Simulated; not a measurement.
Born–Oppenheimer molecular dynamics of ClFGeH₂ (5 atoms, charge 0, multiplicity 1). It starts at the highest image of a converged band, a first-order saddle point between two minima.

The calculation used an electronic-structure code, RKS PBE0/def2-SVP.

| Quantity | Value |
| --- | --- |
| ensemble | NVE (velocity Verlet) |
| time step | 0.5 fs |
| steps asked | 200 |
| starting velocities drawn for | 300 K |
| seed | 11831 |

Frames 0.5 fs apart, positions in Å, forces in eV/Å.

Velocities at 55.0 fs (Å/ps):

```
Ge -5.22 0.47 -0.05
H 18.37 -36.68 -37.35
F 19.15 0.74 3.06
H -21.08 7.23 -8.65
Cl 0.52 -0.53 -0.24
```

```xyz
5
Properties=species:S:1:pos:R:3:forces:R:3 time_fs=55.0 energy_less_start_eV=-0.546 T=1718
Ge -0.480 0.083 0.374 0.40 -0.35 -0.94
H 3.212 -0.285 0.252 5.71 -2.33 -1.49
F 2.448 0.017 0.445 -5.82 2.30 1.58
H 0.282 0.872 -0.862 -0.46 -0.30 0.43
Cl -0.897 -1.796 -0.828 0.17 0.69 0.42
5
Properties=species:S:1:pos:R:3:forces:R:3 time_fs=55.5 energy_less_start_eV=-0.652 T=1975
Ge -0.483 0.083 0.374 0.41 -0.35 -0.94
H 3.228 -0.307 0.232 3.92 -1.72 -1.15
F 2.457 0.017 0.447 -4.04 1.69 1.23
H 0.271 0.876 -0.865 -0.45 -0.31 0.44
Cl -0.897 -1.796 -0.828 0.17 0.69 0.42
5
Properties=species:S:1:pos:R:3:forces:R:3 time_fs=56.0 energy_less_start_eV=-0.752 T=2221
Ge -0.485 0.084 0.374 0.41 -0.35 -0.93
H 3.254 -0.332 0.209 1.58 -0.78 -0.54
F 2.466 0.018 0.449 -1.73 0.75 0.62
H 0.259 0.878 -0.868 -0.43 -0.30 0.43
Cl -0.896 -1.796 -0.828 0.17 0.68 0.42
5
Properties=species:S:1:pos:R:3:forces:R:3 time_fs=56.5 energy_less_start_eV=-0.778 T=2291
Ge -0.488 0.084 0.374 0.40 -0.37 -0.91
H 3.283 -0.359 0.184 -0.50 0.15 0.10
F 2.474 0.019 0.451 0.34 -0.18 -0.03
H 0.246 0.880 -0.870 -0.41 -0.29 0.42
Cl -0.896 -1.796 -0.828 0.17 0.68 0.42
5
Properties=species:S:1:pos:R:3:forces:R:3 time_fs=57.0 energy_less_start_eV=-0.731 T=2176
Ge -0.490 0.084 0.374 0.39 -0.38 -0.87
H 3.311 -0.386 0.160 -2.01 0.90 0.64
F 2.483 0.020 0.452 1.84 -0.92 -0.57
H 0.232 0.881 -0.871 -0.38 -0.27 0.38
Cl -0.896 -1.796 -0.828 0.17 0.67 0.42
5
Properties=species:S:1:pos:R:3:forces:R:3 time_fs=57.5 energy_less_start_eV=-0.647 T=1967
Ge -0.493 0.084 0.374 0.36 -0.41 -0.82
H 3.334 -0.410 0.137 -2.98 1.44 1.05
F 2.492 0.020 0.454 2.80 -1.46 -0.99
H 0.217 0.882 -0.870 -0.34 -0.24 0.34
Cl -0.895 -1.796 -0.828 0.16 0.67 0.41
5
Properties=species:S:1:pos:R:3:forces:R:3 time_fs=58.0 energy_less_start_eV=-0.566 T=1763
Ge -0.496 0.084 0.373 0.33 -0.44 -0.75
H 3.350 -0.431 0.117 -3.53 1.79 1.33
F 2.501 0.021 0.456 3.33 -1.81 -1.27
H 0.201 0.881 -0.869 -0.30 -0.20 0.28
Cl -0.895 -1.796 -0.828 0.16 0.66 0.41
5
Properties=species:S:1:pos:R:3:forces:R:3 time_fs=58.5 energy_less_start_eV=-0.517 T=1638
Ge -0.498 0.084 0.373 0.29 -0.48 -0.68
H 3.358 -0.448 0.100 -3.75 1.99 1.51
F 2.510 0.021 0.457 3.55 -2.01 -1.45
H 0.184 0.881 -0.868 -0.25 -0.16 0.22
Cl -0.895 -1.796 -0.828 0.16 0.65 0.41
5
Properties=species:S:1:pos:R:3:forces:R:3 time_fs=59.0 energy_less_start_eV=-0.514 T=1631
Ge -0.501 0.085 0.373 0.25 -0.53 -0.59
H 3.356 -0.461 0.086 -3.73 2.06 1.58
F 2.520 0.021 0.459 3.52 -2.08 -1.53
H 0.167 0.880 -0.865 -0.19 -0.11 0.14
Cl -0.894 -1.796 -0.828 0.16 0.65 0.40
5
Properties=species:S:1:pos:R:3:forces:R:3 time_fs=59.5 energy_less_start_eV=-0.559 T=1744
Ge -0.503 0.085 0.373 0.20 -0.58 -0.50
H 3.346 -0.468 0.077 -3.48 2.00 1.55
F 2.531 0.021 0.460 3.26 -2.01 -1.50
H 0.149 0.879 -0.863 -0.14 -0.05 0.05
Cl -0.894 -1.796 -0.827 0.16 0.64 0.40
5
Properties=species:S:1:pos:R:3:forces:R:3 time_fs=60.0 energy_less_start_eV=-0.640 T=1949
Ge -0.506 0.085 0.373 0.14 -0.63 -0.39
H 3.327 -0.470 0.071 -2.96 1.76 1.39
F 2.542 0.020 0.461 2.74 -1.77 -1.34
H 0.131 0.877 -0.860 -0.08 0.01 -0.04
Cl -0.894 -1.796 -0.827 0.16 0.63 0.39
5
Properties=species:S:1:pos:R:3:forces:R:3 time_fs=60.5 energy_less_start_eV=-0.732 T=2180
Ge -0.508 0.085 0.372 0.09 -0.68 -0.29
H 3.301 -0.468 0.068 -2.11 1.29 1.03
F 2.553 0.020 0.462 1.89 -1.30 -0.99
H 0.113 0.876 -0.858 -0.02 0.07 -0.14
Cl -0.893 -1.796 -0.827 0.15 0.62 0.39
```

Of the whole run (100 fs, mean temperature of the second half 1789 K): The conserved energy stayed within 1.5 meV per atom of its start (net change 0.46 meV per atom), so the integration is sound. The kinetic energy rose, since the run started high on the potential surface and went downhill. It ends in pieces (ClGeH + FH), so much of that is their flight and rotation, not heat. A run of 0.1 ps of so small a system gives no equilibrium averages. The orbitals stay closed-shell, which can raise the energy where a bond breaks towards radicals; this wasn't checked here.

Time of the run: 5.7 min on 1 thread of Intel(R) Xeon(R) Platinum 8488C (Sapphire Rapids), with other jobs on the host, peak memory 0.16 GiB.
